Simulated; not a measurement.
`CCCBO` + `C#CO` → `OBC#CO` + propane  (formal exchange of groups at a B–C bond)

Isolated molecules relaxed with PBE0-D4/def2-TZVP; ΔE leaves out vibrations. CCSD(T)/CBS adds triple-zeta CCSD(T) − MP2 to the extrapolated MP2 energy (def2 sets, frozen cores). This one scheme is used for every species. One conformer a species, not always the lowest.

`CCCBO`:

Z-matrix (Å, degrees):
```
C
C 1 1.520
H 1 1.093 2 110.9
H 1 1.093 2 110.9 3 -119.2
H 1 1.093 2 111.8 3 120.4
C 2 1.523 1 113.5 3 59.6
H 2 1.098 1 108.8 3 -62.8
H 2 1.098 1 108.8 3 -178.0
B 6 1.569 2 117.2 1 180.0
H 6 1.100 2 110.1 1 56.8
H 6 1.100 2 110.1 1 -56.8
O 9 1.354 6 123.2 2 -0.0
H 9 1.201 6 121.5 2 180.0
H 12 0.963 9 112.9 6 -0.0
```

`C#CO`:

Cartesian coordinates in Å:
```
C 0.502 -0.897 0.425
C -0.155 0.039 0.070
O -0.923 1.035 -0.263
H 1.090 -1.726 0.736
H -0.514 1.549 -0.969
```

`OBC#CO`:

```xyz
8

O     1.497   -1.483    0.861
B     0.679   -1.246   -0.195
C    -0.180   -0.004   -0.290
C    -0.880    0.978   -0.398
O    -1.655    1.996   -0.589
H     1.464   -0.785    1.521
H     0.667   -2.073   -1.058
H    -1.592    2.617    0.147
```

`CCC`:

Cartesian coordinates in Å:
```
C 0.831 -0.833 0.517
C -0.299 -0.371 -0.388
C -0.609 1.108 -0.229
H 0.585 -0.666 1.569
H 1.753 -0.285 0.305
H 1.040 -1.898 0.389
H -0.041 -0.580 -1.432
H -1.200 -0.958 -0.177
H -1.423 1.423 -0.886
H 0.266 1.720 -0.466
H -0.902 1.340 0.799
```

```tsv
species	MP2/def2-TZVPP energy (Eh)
`CCCBO`	-219.40611
`C#CO`	-152.27349
`OBC#CO`	-252.85018
`CCC`	-118.85328
```

**Question.** Work out ΔE.

**Answer.** ΔE = (-252.85018) + (-118.85328) − (-219.40611) − (-152.27349) = -0.02386 Eh = -15.0 kcal/mol. CCSD(T)/CBS gives -14.1 kcal/mol.

Largest T1 diagnostic among the species: 0.015.

From PBE to PBE0 (25 % exact exchange), in def2-TZVPP and without D4, ΔE moves by +0.9 kcal/mol. In def2-TZVPP, CCSD(T) changes the Hartree–Fock value by +1.9 kcal/mol (the triples alone add −0.2 kcal/mol) and MP2 changes it by +1.3 kcal/mol. The D4 term adds +0.8 kcal/mol with B3LYP and +0.5 kcal/mol with PBE0; it sums over pairs of atoms, weighted by their polarisabilities, and B3LYP, whose exchange is more repulsive, gets the larger term.

B3LYP here is the variant with VWN-RPA as its local correlation; programs differ in this.

Wall times of runs on species here (5 to 14 atoms): PBE0-D4/def2-TZVPP single point (4 runs), 0.45 to 3.1 s each; PBE0-D4/def2-TZVP relaxation (4 runs), 3.5 to 24 s each; CCSD(T)/def2-TZVPP single point (4 runs), 2.7 s to 4.1 min each; PBE0-D4/def2-TZVP vibrational analysis (3 runs), 10 s to 1.8 min each. They ran on 2 to 4 threads of Arm Neoverse V1 or Arm Neoverse V2 (where recorded). Some hosts were shared, and the program was a development build.
